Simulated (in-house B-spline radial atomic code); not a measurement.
Ionisation energies with and without relativity, with size and susceptibility from the Dirac run. Dirac energy differences include first-order Breit, QED and recoil terms. NIST's values go from ground level to ground level; the uncertainty of those that are theory runs from under 0.1 % in few-electron ions to several per cent in heavy many-electron ones. Computed with an all-electron radial atomic-structure program (B-spline basis): non-relativistic Hartree-Fock and Dirac-Hartree-Fock, averages of the configuration (point nuclei without relativity, finite nuclei with it).

For ions that NIST doesn't list, the configuration is carried over from the isoelectronic series.

| ion | configuration | configuration after | ionisation non-relativistic (eV) | ionisation Dirac Breit and QED (eV) | tabulated value (eV) | tabulated kind | radius at density 0.001 (bohr) | diamagnetic susceptibility (10⁻⁶ cm³/mol) |
| --- | --- | --- | --- | --- | --- | --- | --- | --- |
| Kr4+ | [Ar] 3d10 4s2 4p2 | [Ar] 3d10 4s2 4p1 | 62.30 | 62.48 | 64.69 | semi-empirical | 3.071 | -13.637 |
| Sr4+ | [Ar] 3d10 4s2 4p4 | [Ar] 3d10 4s2 4p3 | 70.78 | 71.01 | 70.7 | semi-empirical | 3 | -14.964 |
| Pr4+ | [Xe] 4f1 | [Kr] 4d10 5s2 5p6 | 60.81 | 56.31 | 57.53 | semi-empirical | 3.274 | -27.309 |
| Po4+ | [Xe] 4f14 5d10 6s2 | [Xe] 4f14 5d10 6s1 | 50.62 | 56.60 | 57 | tabulated theory | 3.312 | -29.737 |
| Fr4+ | [Xe] 4f14 5d10 6s2 6p3 | [Xe] 4f14 5d10 6s2 6p2 | 50.77 | 52.22 | 50 | tabulated theory | 3.59 | -35.054 |
| Bk4+ | [Rn] 5f7 | [Rn] 5f6 | 62.49 | 52.86 | 56 | tabulated theory | 3.255 | -36.214 |
| No4+ | [Rn] 5f12 | [Rn] 5f11 | 71.72 | 59.90 | 60 | tabulated theory | 3.101 | -34.393 |
| Cn4+ | [Rn] 5f14 6d6 7s2 | [Rn] 5f14 6d5 7s2 | - | 61.15 | - | - | 3.539 | -41.933 |
| Mc4+ | [Rn] 5f14 6d10 7s1 | [Rn] 5f14 6d9 7s1 | 70.26 | 65.45 | - | - | 3.319 | -40.779 |

Timing: 35 timed runs behind this took 0.05 to 2.1 s of wall time each (median 1.3 s), on one thread (processor not recorded).
